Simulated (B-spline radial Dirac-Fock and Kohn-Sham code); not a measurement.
# Auger decay of the 3p3/2 hole in Db²⁺

System: the Db²⁺ ion in the configuration 1s2 2s2 2p6 3s2 3p6 3d10 4s2 4p6 4d10 4f14 5s2 5p6 5d10 5f14 6s2 6p6 6d2 7s1 (predicted ground configuration).

Input of the calculation (task.json; shells as n, l, electrons):

```json
{"items": [{
  "Z": 105,
  "q": 2,
  "cfg": [[1, 0, 2], [2, 0, 2], [2, 1, 6], [3, 0, 2], [3, 1, 6], [3, 2, 10], [4, 0, 2], [4, 1, 6], [4, 2, 10], [4, 3, 14], [5, 0, 2], [5, 1, 6], [5, 2, 10], [5, 3, 14], [6, 0, 2], [6, 1, 6], [6, 2, 2], [7, 0, 1]],
  "A": 268,
  "rrms": 5.9599,
  "do": ["binding", "quiet", "decay"],
  "holes": ["K", "L1", "L2", "L3", "M1", "M2", "M3", "M4", "M5", "N1", "N2", "N3", "N4", "N5", "N6", "N7"]
}]}
```

Launch: `python xray_run.py task.json out`

The computed values come from a radial atomic solver: independent-particle rates on relativistic LDA orbitals of the hole state (multipoles up to L = 3, Coulomb Auger matrix elements, transition energies from Dirac-Fock). Kinetic energies are configuration averages from the vacuum level; the two-hole energies are estimated from single-hole states.

| transition | kinetic energy (eV) | width (meV) | share (%) |
| --- | --- | --- | --- |
| M3-M5N6 | 208.9 | 3230 | 24.7 |
| M3-M5N7 | 236.1 | 3880 | 29.6 |
| M3-M4O3 | 317.1 | 159 | 1.2 |
| M3-M5O1 | 411.8 | 380 | 2.9 |
| M3-M5O2 | 507.5 | 431 | 3.3 |
| M3-M5O3 | 644.2 | 354 | 2.7 |
| M3-M5O5 | 806.3 | 191 | 1.5 |
| M3-M5O6 | 970.7 | 257 | 2.0 |
| M3-M5O7 | 974.6 | 289 | 2.2 |
| M3-N2N3 | 2358.4 | 130 | 1.0 |
| M3-N3N3 | 2861.4 | 151 | 1.2 |
| M3-N3N4 | 3204.4 | 232 | 1.8 |
| M3-N3N5 | 3294.6 | 294 | 2.2 |
| M3-N3N6 | 3741.9 | 235 | 1.8 |
| M3-N3N7 | 3767.2 | 266 | 2.0 |
| M3-N6N7 | 4645.8 | 287 | 2.2 |

Coster-Kronig rates are the weakest part of this model and often come out 1.5 to 2.5 times too large. The listed channels hold 82 % of the non-radiative rate. Summed by principal shells, of 13.1 eV in all: MMN 54.3 %, MMO 18.6 %, MNN 18.2 %, MNO 5.8 %, MMP 2.0 %, MNP 0.5 %.
